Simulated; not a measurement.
Computed with an electronic-structure code on PBE0-D4/def2-TZVP structures; ΔE is electronic, products minus reactants. CCSD(T)/CBS is the MP2 limit (def2-TZVPP, def2-QZVPP) plus CCSD(T) − MP2 in def2-TZVPP, frozen cores. DFT in def2-TZVPP. B3LYP here is the variant with VWN-RPA as its local correlation; programs differ in this. Elements past krypton have def2 core potentials. For Br, Sn outer-core shells are correlated without core-valence functions, which leaves a few kJ/mol of doubt a bond. Scalar relativity is left out up to krypton. One conformer a species, not always the lowest.

Reaction (substitution at a C–C bond): `C[C]1=[C](F)[SnH2]1` + `C[Si](O)(O)Br` → `CO[Si](C)(O)Br` + `F[C]1=[CH][SnH2]1`

| level | ΔE (kJ/mol) | difference from CCSD(T)/CBS |
| --- | --- | --- |
| PBE-D4 | 72.8 | 1.9 |
| r2SCAN-D4 | 71.7 | 0.8 |
| PBE0-D4 | 72.8 | 1.9 |
| B3LYP-D4 | 66.2 | -4.7 |
| ωB97X-V | 65.2 | -5.7 |
| ωB97M-V | 67.4 | -3.5 |
| B2PLYP | 69.9 | -1.0 |
| PBE | 73.9 | 3.0 |
| r2SCAN | 72.2 | 1.3 |
| PBE0 | 73.9 | 3.0 |
| B3LYP | 67.9 | -3.0 |
| HF/def2-TZVPP | 59.9 | -11.0 |
| MP2/def2-TZVPP | 76.9 | 6.0 |
| SCS-MP2/def2-TZVPP | 71.0 | 0.1 |
| CCSD/def2-TZVPP | 68.0 | -2.9 |
| CCSD(T)/def2-TZVPP | 69.0 | -1.9 |
| HF/def2-QZVPP | 59.2 | -11.7 |
| MP2/def2-QZVPP | 77.9 | 7.0 |
| SCS-MP2/def2-QZVPP | 72.1 | 1.2 |
| HF/CBS(def2) | 59.1 | -11.8 |
| MP2/CBS(def2) | 78.9 | 8.0 |
| CCSD/CBS(def2) | 69.9 | -1.0 |
| CCSD(T)/CBS | 70.9 | 0 |

Largest T1 diagnostic among the species: 0.016.

In def2-TZVPP, CCSD(T) changes the Hartree–Fock value by +9.1 kJ/mol (the triples alone add +1.0 kJ/mol) and MP2 changes it by +17.1 kJ/mol.

CCSD(T)/CBS has its own doubt, a few kJ/mol and more with outer-core shells, so smaller differences from it don't rank the levels.

Wall times of runs on species here (7 to 13 atoms): PBE-D4/def2-TZVPP single point (4 runs), 2.1 to 7.5 s each on 2 to 4 threads, plus one NVIDIA H100 GPU for one of the runs; PBE0-D4/def2-TZVP vibrational analysis (2 runs), 87 to 95 s each on 2 threads, plus one NVIDIA H100 GPU for one of the runs. They ran on various AMD EPYC and Arm Neoverse processors. The hosts and some GPUs were shared, so the times are rough. The program was a development build.
